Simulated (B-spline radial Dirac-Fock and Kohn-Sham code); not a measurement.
Cm⁷⁺: non-radiative channels of the 4f5/2 vacancy

System: curium as Cm⁷⁺, configuration [Xe] 4f14 5d10 5f5 6s2 6p4.

Level of theory: independent-particle radiative and Coulomb Auger rates from relativistic LDA hole-state orbitals, with Dirac-Fock energies; a B-spline atomic structure program. Kinetic energies are configuration averages from the vacuum level; the two-hole energies are estimated from single-hole states.

| transition | kinetic energy (eV) | width (meV) | share (%) |
| --- | --- | --- | --- |
| N6-O3O5 | – | 31.6 | 9.8 |
| N6-O2P1 | 8.42 | 6.80 | 2.1 |
| N6-O2P2 | 34.68 | 2.76 | 0.9 |
| N6-O2P3 | 51.17 | 4.96 | 1.5 |
| N6-O2O6 | 52.91 | 28.9 | 9.0 |
| N6-O2O7 | 54.24 | 5.78 | 1.8 |
| N6-O3P1 | – | 2.66 | 0.8 |
| N6-O4O4 | 107.3 | 5.31 | 1.7 |
| N6-O4O5 | 118.3 | 11.3 | 3.5 |
| N6-O3O6 | – | 45.7 | 14.2 |
| N6-O3O7 | – | 2.40 | 0.7 |
| N6-O5O5 | 129.9 | 2.78 | 0.9 |
| N6-O4P2 | 221.9 | 2.73 | 0.8 |
| N6-O5P2 | 232.9 | 1.94 | 0.6 |
| N6-O4P3 | 238.4 | 2.19 | 0.7 |
| N6-O4O6 | 241.4 | 41.4 | 12.9 |
| N6-O4O7 | 242.2 | 5.75 | 1.8 |
| N6-O5O6 | 251.9 | 61.1 | 19.0 |
| N6-O5O7 | 254.0 | 1.76 | 0.5 |
| N6-O6P1 | 327.7 | 6.01 | 1.9 |
| N6-O6P2 | 353.6 | 3.87 | 1.2 |
| N6-O6P3 | 370.1 | 6.11 | 1.9 |
| N6-O6O6 | 373.1 | 11.5 | 3.6 |
| N6-O6O7 | 374.7 | 19.1 | 6.0 |

A dash stands for an energy that rests on an unreliable hole state.

Channels within a few eV of threshold rest on estimated energies and may be closed in reality. The listed channels hold 98 % of the non-radiative rate. Summed by principal shells, of 0.321 eV in all: NOO 85.5 %, NOP 14.3 %.

Values without a named source are computed, but for edge energies of neutral atoms, which are taken from tables.
